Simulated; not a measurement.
Reaction (ligand exchange at a Zn–S bond): `C[S][ZnH]` + `C[SiH2]N` → `C[SiH2][NH][ZnH]` + CH₃SH

Gas-phase electronic energies from the program, PBE0-D4/def2-TZVP geometries. CCSD(T)/CBS is the MP2 limit (def2-TZVPP, def2-QZVPP) plus CCSD(T) − MP2 in def2-TZVPP, frozen cores. This one scheme is used for every species. Functionals use def2-TZVPP. Scalar relativity is left out up to krypton. One conformer a species, not always the lowest.

| level | ΔE (eV) |
| --- | --- |
| r2SCAN0-D4 | 0.51 |
| CAM-B3LYP-D4 | 0.44 |
| B2PLYP | 0.46 |
| revPBE | 0.55 |
| r2SCAN | 0.49 |
| BHLYP | 0.53 |
| CAM-B3LYP | 0.47 |
| SCS-MP2/def2-TZVPP | 0.38 |

Problem. What does CCSD(T)/CBS give? (Best estimate.)

Solution. The program gave: +0.46 eV. The listed levels differ from it by 0.05, -0.02, 0.00, 0.09, 0.03, 0.07, 0.01, -0.08 eV.

Problem. What do rigid-rotor, harmonic-oscillator terms from PBE0-D4/def2-TZVP frequencies (298.15 K, 1 bar) make of the CCSD(T)/CBS value? (An estimate is asked.)

Solution. The calculation gave: ΔZPE = -0.06 eV, ΔH = +0.39 eV, ΔS = -8 J/(mol·K), ΔG = +0.41 eV.

Largest T1 diagnostic among the species: 0.014.

Leaving LDA and LC-ωPBE aside and taking each functional with its dispersion term where it has one, the values, not all of them listed here, spread over 0.08 eV, from CAM-B3LYP-D4 to HSE06-D4. LDA lies −0.07 eV from PBE without D4. At CCSD(T), def2-SVP lies −0.15 eV from the extrapolated value and def2-TZVPP −0.07 eV. The D4 term adds −0.04 eV with B3LYP and −0.02 eV with PBE0; it sums over pairs of atoms, weighted by their polarisabilities, and B3LYP, whose exchange is more repulsive, gets the larger term.

B3LYP here is the variant with VWN-RPA as its local correlation; programs differ in this.

Wall times of runs on species here (6 to 11 atoms): CCSD(T)/def2-SVP single point (2 runs), 0.2 to 2 s each; CAM-B3LYP-D4/def2-TZVPP single point (4 runs), 0.45 to 3.9 s each; PBE0-D4/def2-TZVP relaxation (4 runs), 2.7 to 52 s each; PBE0-D4/def2-TZVP vibrational analysis (4 runs), 7.5 s to 2.6 min each. They ran on 2 to 4 threads of various Arm Neoverse and Intel Xeon processors (where recorded). Some hosts were shared, and the program was a development build.
